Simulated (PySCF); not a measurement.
Species: Zn(SiH3)2 (singlet state).
SMILES: `[SiH3][Zn][SiH3]`

The closed-shell ground state was solved at several levels (PySCF, density fitting, gas phase, non-relativistic). Geometry: PBE0-D3(BJ)/def2-SVP; no solvent, vibrations or thermal averaging.

```csv
level,basis functions,total energy (Eh),HOMO (eV),LUMO (eV),gap (eV),dipole (D)
PBE/pcSseg-1 (pcSseg-2 on Zn),151,-2361.4189,-6.00,-1.77,4.23,0.02
B3LYP/pcSseg-1 (pcSseg-2 on Zn),151,-2362.0977,-6.74,-1.19,5.55,0.02
PBE0/pcSseg-1 (pcSseg-2 on Zn),151,-2361.4885,-6.97,-0.97,6.00,0.02
```

Problem. Estimate the row for B3LYP/def2-SVPD, a basis of 130 functions; the other rows only guide the guess.

Solution. Total energy -2361.6371 Eh, HOMO -6.69 eV, LUMO -1.64 eV, gap 5.05 eV, dipole 0.02 D.

Problem. Over all these levels, which gives the widest orbital gap and which the narrowest?

Solution. PBE0/pcSseg-1 (pcSseg-2 on Zn) (global hybrid, 25 % exact exchange) has the widest, 6.00 eV, and PBE/pcSseg-1 (pcSseg-2 on Zn) (GGA) the narrowest, 4.23 eV. The two share the basis. From the narrowest to the widest the HOMO moves by -0.97 eV and the LUMO by +0.80 eV.

Problem. In the pcSseg-1 (pcSseg-2 on Zn) basis, how does the gap go with the fixed share of exact exchange?

Solution. PBE (0 %) 4.23 eV; B3LYP (20 %) 5.55 eV; PBE0 (25 %) 6.00 eV. Each rise in the share widens the gap here.

Problem. How far do the dipole and the HOMO energy spread over the levels?

Solution. The dipole runs from 0.02 to 0.02 D (mean 0.02 D) and the HOMO from -6.97 to -6.00 eV.

Wall-clock times with 9 atoms in the input: B3LYP/pcSseg-1 Zn:pcSseg-2 NMR shielding, 7.3 s; TDDFT B3LYP/def2-SVPD, 8.7 s; PBE0/pcSseg-1 Zn:pcSseg-2 NMR shielding, 9.9 s; PBE/pcSseg-1 Zn:pcSseg-2 NMR shielding, 10 s. They ran on one thread (processor not recorded). This isn't a like-for-like benchmark.
